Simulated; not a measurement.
Reactions of BClH₉NSi₃ (`BN([SiH2][SiH3])[SiH2]Cl`).

Program: an electronic-structure code. Geometries: PBE0-D4/def2-TZVP. ΔE: electronic, gas phase. CBS: MP2 limit from def2 TZ/QZ plus the TZ coupled-cluster correction, frozen cores. This one scheme is used for every species. Functionals use def2-TZVPP. For As, Ge, Se outer-core shells are correlated without core-valence functions, which leaves a few kJ/mol of doubt a bond. Scalar relativity is left out up to krypton. One conformer a species, not always the lowest. Close contacts that the SMILES don't draw, and that count in the energies: H···Al 2.02 Å in `B[NH][Al]([F])[SH]`.

```json
{"reaction": "`BN([SiH2][SiH3])[SiH2]Cl` + `CBN` → `CBN[SiH3]` + `BN([SiH3])[SiH2]Cl`", "CCSD(T)/CBS(def2) (eV)": "?"}
{"reaction": "`BN([SiH2][SiH3])[SiH2]Cl` + `OCO` → `BOCO` + `[SiH3][SiH2]N[SiH2]Cl`", "CCSD(T)/CBS(def2) (eV)": "?"}
{"reaction": "`BN([SiH2][SiH3])[SiH2]Cl` + `O[SiH](O)[SiH3]` → `O[SiH]([SiH3])O[SiH3]` + `BN([SiH3])[SiH2]Cl`", "CCSD(T)/CBS(def2) (eV)": "-1.05"}
{"reaction": "`BN([SiH2][SiH3])[SiH2]Cl` + `[OH][GeH3]` → `[OH][GeH2][SiH2][SiH3]` + `BN[SiH2]Cl`", "CCSD(T)/CBS(def2) (eV)": "0.20"}
{"reaction": "`BN([SiH2][SiH3])[SiH2]Cl` + `OC[AsH2]` → `B[AsH]CO` + `[SiH3][SiH2]N[SiH2]Cl`", "CCSD(T)/CBS(def2) (eV)": "0.99"}
{"reaction": "`BN([SiH2][SiH3])[SiH2]Cl` + `[NH2][Al]([F])[SH]` → `B[NH][Al]([F])[SH]` + `[SiH3][SiH2]N[SiH2]Cl`", "CCSD(T)/CBS(def2) (eV)": "0.00"}
{"reaction": "`BN([SiH2][SiH3])[SiH2]Cl` + `N[SiH2][SeH]` → `[SiH3]N[SiH2][SeH]` + `BN([SiH3])[SiH2]Cl`", "CCSD(T)/CBS(def2) (eV)": "-0.57"}
{"reaction": "`BN([SiH2][SiH3])[SiH2]Cl` + `NBO` → `NBO[SiH2]Cl` + `BN[SiH2][SiH3]`", "CCSD(T)/CBS(def2) (eV)": "?"}
{"reaction": "`BN([SiH2][SiH3])[SiH2]Cl` + `N[Si](Cl)(Cl)Cl` → `Cl[SiH2]N[Si](Cl)(Cl)Cl` + `BN[SiH2][SiH3]`", "CCSD(T)/CBS(def2) (eV)": "-0.11"}
{"reaction": "`BN([SiH2][SiH3])[SiH2]Cl` + `CNC` → `BN(C)C` + `[SiH3][SiH2]N[SiH2]Cl`", "CCSD(T)/CBS(def2) (eV)": "-0.42"}
```

Fill in the missing values. (Best estimate.)

The calculation gave: `BN([SiH2][SiH3])[SiH2]Cl` + `CBN` → `CBN[SiH3]` + `BN([SiH3])[SiH2]Cl`: -0.39 eV; `BN([SiH2][SiH3])[SiH2]Cl` + `OCO` → `BOCO` + `[SiH3][SiH2]N[SiH2]Cl`: -0.16 eV; `BN([SiH2][SiH3])[SiH2]Cl` + `NBO` → `NBO[SiH2]Cl` + `BN[SiH2][SiH3]`: -0.49 eV.

Largest T1 diagnostic: 0.013, for `BOCO`.

Wall-clock times of runs on species here (6 to 15 atoms): PBE0-D4/def2-TZVPP single point (25 runs), 0.4 to 10 s each on 2 to 4 threads, plus one NVIDIA H100 GPU for 2 of the runs; PBE0-D4/def2-TZVP relaxation (25 runs), 2.2 s to 2.3 min each on 2 to 4 threads, plus one NVIDIA H100 GPU for 4 of the runs; CCSD(T)/def2-TZVPP single point (25 runs), 2.5 s to 8.8 min each on 2 to 4 threads, plus one NVIDIA H100 GPU for 4 of the runs; PBE0-D4/def2-TZVP vibrational analysis (21 runs), 11 s to 6.3 min each on 2 to 4 threads, plus one NVIDIA H100 GPU for 2 of the runs. They ran on various AMD EPYC, Arm Neoverse and Intel Xeon processors (where recorded). Some hosts and some GPUs were shared with other jobs. The program was a development build.
